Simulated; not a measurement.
Rn, configuration [Hg] 6p5 5f1 (not the ground configuration). Method: Dirac Kohn-Sham, PBE, spin-unpolarised, spherical densities, finite nucleus; open shells fill j = l - 1/2 first; Fermi nuclear charge, rms radius 5.6915 fm; computed with a radial shooting solver on a logarithmic mesh with Libxc functionals.

Normalised radial functions P(r) = r R(r) (large component), r in bohr:

| r | 6s1/2 | 6p1/2 | 5f7/2 |
|---|---|---|---|
| 0.0005825 | 0.0314 | 0.0035 | 0.0000 |
| 0.0008349 | 0.0405 | 0.0049 | 0.0000 |
| 0.001206 | 0.0520 | 0.0070 | 0.0000 |
| 0.001729 | 0.0651 | 0.0101 | 0.0000 |
| 0.002478 | 0.0794 | 0.0147 | 0.0000 |
| 0.003552 | 0.0929 | 0.0218 | 0.0000 |
| 0.005132 | 0.1020 | 0.0329 | 0.0000 |
| 0.007356 | 0.0997 | 0.0490 | 0.0000 |
| 0.01054 | 0.0775 | 0.0716 | 0.0000 |
| 0.01511 | 0.0269 | 0.0993 | 0.0000 |
| 0.02184 | -0.0530 | 0.1249 | 0.0000 |
| 0.0313 | -0.1324 | 0.1278 | 0.0000 |
| 0.04486 | -0.1514 | 0.0794 | 0.0001 |
| 0.06481 | -0.0416 | -0.0382 | 0.0003 |
| 0.0929 | 0.1520 | -0.1624 | 0.0008 |
| 0.1332 | 0.2068 | -0.1485 | 0.0017 |
| 0.1909 | -0.0536 | 0.0767 | 0.0029 |
| 0.2758 | -0.3115 | 0.2600 | 0.0036 |
| 0.3953 | -0.0288 | 0.0351 | 0.0025 |
| 0.5665 | 0.4377 | -0.3537 | -0.0007 |
| 0.812 | 0.2170 | -0.2601 | -0.0049 |
| 1.173 | -0.5511 | 0.3485 | -0.0087 |
| 1.682 | -0.8752 | 0.7691 | -0.0120 |
| 2.41 | -0.5814 | 0.6729 | -0.0170 |
| 3.455 | -0.1941 | 0.3233 | -0.0275 |
| 4.992 | -0.0284 | 0.0803 | -0.0510 |
| 7.155 | -0.0015 | 0.0091 | -0.0976 |
| 10.26 | 0.0000 | 0.0004 | -0.1850 |
| 14.82 | 0.0000 | 0.0000 | -0.2757 |
| 21.24 | 0.0000 | 0.0000 | -0.2244 |
| 30.44 | 0.0000 | 0.0000 | -0.0646 |
| 43.63 | 0.0000 | 0.0000 | -0.0063 |

6s1/2: eigenvalue -28.630 eV, 5 radial nodes at r = 0.0173, 0.0703, 0.181, 0.403, 0.906 bohr, <r> = 1.84 bohr, 90 % of the charge inside 2.65 bohr. 6p1/2: eigenvalue -16.926 eV, 4 radial nodes at r = 0.0585, 0.173, 0.407, 0.966 bohr, <r> = 2.15 bohr, 90 % of the charge inside 3.15 bohr. 5f7/2 (empty): eigenvalue -0.431 eV, 1 radial node at r = 0.529 bohr, <r> = 17.1 bohr, 90 % of the charge inside 23.8 bohr.

Timing: the calculation behind this took 0.28 s (wall time) on one thread (processor not recorded).
